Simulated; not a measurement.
CH3AlClFO (`O[CH2][Al]([F])[Cl]`), relaxed with RKS PBE0-D4/def2-TZVP from a PBE-D4/def2-SVP geometry. The force threshold is 0.005 eV/Å; the program also tests the step.

Charge 0, multiplicity 1.

Start:

```xyz
8

O     0.081    1.020    1.313
C     0.702    0.013    0.512
Al   -0.571   -0.690   -0.829
F    -0.576   -2.250   -1.443
Cl   -2.062    0.646   -1.509
H    -0.228    1.724    0.714
H     1.663    0.353    0.047
H     0.991   -0.815    1.195
```

```csv
step,energy (eV),largest force (eV/Å),largest move (Å)
1,-24963.0298,0.783,0.000
2,-24963.0659,0.483,0.028
3,-24963.0744,0.069,0.026
4,-24963.0750,0.032,0.016
5,-24963.0752,0.022,0.004
6,-24963.0754,0.043,0.025
7,-24963.0758,0.042,0.020
8,-24963.0760,0.034,0.018
9,-24963.0761,0.024,0.013
10,-24963.0761,0.010,0.005
11,-24963.0761,0.006,0.002
12 (rejected),-24963.0761,0.004,0.002
13,-24963.0761,0.003,0.001
```

End:

```xyz
8

O     0.158    1.074    1.282
C     0.687   -0.001    0.514
Al   -0.582   -0.677   -0.819
F    -0.490   -2.177   -1.484
Cl   -2.107    0.599   -1.460
H    -0.234    1.722    0.692
H     1.650    0.265    0.055
H     0.918   -0.805    1.220
```

Hardware: 2 threads of an Arm Neoverse V1 on a shared host. Wall time 80 s, peak host memory 0.44 GiB.
